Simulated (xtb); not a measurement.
Someone meant to run GFN2-xTB (xtb) on C3H10O3Sn (SMILES C[CH](C)[Sn]([OH])([OH])[OH]), singlet, at a GFN2-xTB geometry (such geometries of metal compounds can be far from the true shape), atoms displaced at random by about 0.06 Å a coordinate.

xtb was given this input:
```
$ xtb mol.xyz --gfn 2 --chrg 0 --uhf 0 --opt --iterations 3 --json

# file mol.xyz
17

C     -1.94858994    -1.71884161    -0.77571924
C     -1.78577101    -0.35418923    -0.24957792
C     -2.34548523     0.76069618    -1.16971624
Sn     0.28207076     0.05668487     0.29999959
O      1.46839159     0.23409437    -1.31723112
O      1.28084541    -1.29462122     1.22443600
O      0.67378669     1.86288080     1.21835136
H     -1.42571905    -1.90882233    -1.68028459
H     -1.53966848    -2.35161332    -0.14607243
H     -2.99737693    -1.96671247    -0.80546807
H     -2.36123655    -0.23206100     0.73445921
H     -3.35883735     0.54589991    -1.42058654
H     -1.77199405     0.70018443    -2.18702315
H     -2.18077107     1.77003014    -0.88407861
H      2.18568538    -0.37501593    -1.54970851
H      1.57819635    -0.99364023     2.15541947
H      1.18734017     2.46987751     0.74438787
```

It wrote (shortened):

```
          :  Broyden damping             0.4000000          :
          :  net charge                          0          :
          :  unpaired electrons                  0          :
          ...................................................

 iter      E             dE          RMSdq      gap      omega  full diag
   1    -23.1205526 -0.231206E+02  0.117E+01    3.88       0.0  T
   2    -21.8093173  0.131124E+01  0.208E+01    9.40       1.0  T
   3    -25.4071469 -0.359783E+01  0.934E+00    4.34       1.0  T

   *** convergence criteria cannot be satisfied within 3 iterations ***

         #    Occupation            Energy/Eh            Energy/eV
      -------------------------------------------------------------
         1        2.0000           -0.6805810             -18.5196
       ...           ...                  ...                  ...
        16        2.0000           -0.4642880             -12.6339
        17        2.0000           -0.4511804             -12.2772
        18        2.0000           -0.4433813             -12.0650
        19        2.0000           -0.4375103             -11.9053
        20        2.0000           -0.4292995             -11.6818
ERROR STOP

Error termination. Backtrace:
        21        2.0000           -0.4257584             -11.5855
        22        2.0000           -0.4065424             -11.0626 (HOMO)
        23                         -0.2469124              -6.7188 (LUMO)
        24                         -0.0056609              -0.1540
        25                          0.0067487               0.1836
        26                          0.0314645               0.8562
        27                          0.0538113               1.4643
       ...                                ...                  ...
        43                          0.8940415              24.3281
      -------------------------------------------------------------
                  HL-Gap            0.1596301 Eh            4.3438 eV
             Fermi-level           -0.3267274 Eh           -8.8907 eV

########################################################################
[ERROR] Program stopped due to fatal error
-3- Single point calculation terminated
-2- xtb_calculator_singlepoint: Electronic structure method terminated
-1- scf: Self consistent charge iterator did not converge
########################################################################

abnormal termination of xtb
```

Task: Find the mistake and give the fix.

Result: --iterations 3 is too few SCF cycles. The run doesn't converge: `-1- scf: Self consistent charge iterator did not converge`. Mend: leave the default.
```diff
-$ xtb mol.xyz --gfn 2 --chrg 0 --uhf 0 --opt --iterations 3 --json
+$ xtb mol.xyz --gfn 2 --chrg 0 --uhf 0 --opt --json
```
The mended run converges to -25.81294 Eh.
